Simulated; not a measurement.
The numbers below are computed, except where a source is named.
All-electron atom: the nickel ion Ni13+ in [Ne] 3s2 3p3.

Code: a radial shooting solver on a logarithmic mesh with Libxc functionals. Model: non-relativistic Kohn-Sham, BLYP, spin-polarised, spherical densities, point nucleus; open shells are filled with parallel spins first.

Energy parts (eV):
total: -38972.018
kinetic: 38955.547
electron-nucleus: -86536.689
Hartree: 9991.990
exchange-correlation: -1382.866

Orbitals (lengths in bohr, moments of r in powers of bohr; r(max) is where P^2 peaks):
orbital,occ.,eigenvalue (eV),<r>,<r^2>,<r^4>,r(max)
1s up,1,-8536.030,0.05484,0.004031,0.00004139,0.03615
1s down,1,-8533.569,0.05483,0.004029,0.00004136,0.03614
2s up,1,-1366.221,0.2466,0.07154,0.008799,0.2070
2s down,1,-1364.237,0.2463,0.07135,0.008729,0.2071
2p up,3,-1246.790,0.2148,0.05639,0.006341,0.1654
2p down,3,-1243.955,0.2147,0.05631,0.006302,0.1656
3s up,1,-447.0655,0.6468,0.4754,0.3343,0.5984
3s down,1,-437.1596,0.6501,0.4808,0.3437,0.5990
3p up,3,-408.7710,0.6391,0.4702,0.3393,0.5848
3p down,0,-398.9966,0.6426,0.4761,0.3504,0.5852
3d up,0,-348.5109,0.5953,0.4122,0.2894,0.4985
3d down,0,-340.0546,0.5957,0.4143,0.2965,0.4923
4s up,0,-213.9368,1.294,1.876,4.835,1.278
4s down,0,-211.8373,1.308,1.918,5.039,1.295
4p up,0,-199.3768,1.316,1.955,5.317,1.302
4p down,0,-197.4352,1.332,1.999,5.548,1.321
4f up,0,-162.5375,1.211,1.645,4.078,1.062
4f down,0,-158.9636,1.252,1.755,4.598,1.110

The highest occupied level is 3p up at -408.77 eV. For comparison, the ionisation energy in NIST's Atomic Spectra Database is 429 eV (semi-empirical). In exact Kohn-Sham theory the highest level is minus the ionisation energy, but local and semilocal functionals leave it too shallow, through self-interaction and a potential that decays too fast; potentials with the right tail come closer. Summed over all electrons, <r^2> = 2.856 bohr^2, which gives a Langevin (diamagnetic) susceptibility term of -2.26 x 10^-6 cm^3/mol. Virial ratio -V/T = 2.00042. The electron density at the nucleus is 1.504e+04 e/bohr^3.

Time and hardware: the calculation behind this needed 0.15 s of wall time on one thread (processor not recorded).
